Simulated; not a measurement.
The same path of Cl4Ge + H (6 atoms, charge 0, multiplicity 2) was run twice with different band settings. Lost on the way: Ge1–Cl2. Made: Cl2–H6.

Method: UKS PBE0-D4/def2-SVP.

Relaxed end points:

```xyz
6
Properties=species:S:1:pos:R:3
Ge 0.003 0.000 -0.176
Cl 0.019 0.000 1.949
Cl 2.004 0.000 -0.894
Cl -1.002 1.738 -0.875
Cl -1.002 -1.738 -0.875
H -0.021 0.000 5.263
```

```xyz
6
Properties=species:S:1:pos:R:3
Ge -0.101 0.000 -0.037
Cl 0.829 0.000 3.217
Cl 1.907 0.000 -0.849
Cl -1.125 1.758 -0.795
Cl -1.125 -1.758 -0.795
H -0.384 0.000 3.650
```

Common settings: spring 5.0 eV/Å²; optimiser quadratic models (default); start path through a guess of the saddle point; force threshold 0.03 eV/Å; iteration limit 60; end points relaxed.

| run | movable images | climbing image |
| --- | --- | --- |
| 1 | 5 | yes |
| 2 | 6 | no |

Problem. What does each run give, and how far can it be trusted?

Solution. Run 1: converged after 11 iterations, highest image 0.329 eV above the first end. A vibrational analysis at the climbing image gives one clearly imaginary mode, 901i cm⁻¹: a first-order saddle point.
Run 2: converged after 7 iterations, highest image 0.303 eV above the first end. No image climbed, so the highest image needn't sit at the top of the path.

Wall time of the runs: PBE0-D4/def2-SVP relaxation (2 runs, 6 atoms), 18 to 48 s each; PBE0-D4/def2-SVP vibrational analysis, 35 s; PBE0-D4/def2-SVP path search (2 runs, 6 atoms), 1.9 to 2.3 min each. They ran on 4 threads of Intel Xeon Platinum 8223CL (Skylake/Cascade Lake). This isn't a like-for-like benchmark. The hosts were shared with other jobs. The program was a development build.
